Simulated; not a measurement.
Q: The mean radii <r> (bohr) of the occupied orbitals of an atom or ion are listed with their occupations. Calculated with a radial shooting solver on a logarithmic mesh with Libxc functionals: non-relativistic Kohn-Sham, TPSS, spin-polarised, spherical densities, point nucleus; meta-GGA in the generalised Kohn-Sham scheme.

orbital  occ.      <r>
1s up       1  0.01780
1s down     1  0.01780
2s up       1  0.07411
2s down     1  0.07407
2p up       3  0.06256
2p down     3  0.06253
3s up       1   0.1760
3s down     1   0.1762
3p up       3   0.1661
3p down     3   0.1663
3d up       2   0.1428

Name the element and its charge. Open shells, if any, are filled with parallel spins first.

A: Z = 85, astatine, charge +65: At65+ in [Ar] 3d2. The 1s radius gives Z: for a bare nucleus <r> = 1.5/Z, 0.01765 bohr for Z = 85, and screening makes it slightly larger (0.01780 here). The occupations add up to 20, and the charge is Z minus that.

Timing: the calculation behind this needed 0.11 s of wall time on one thread (processor not recorded).
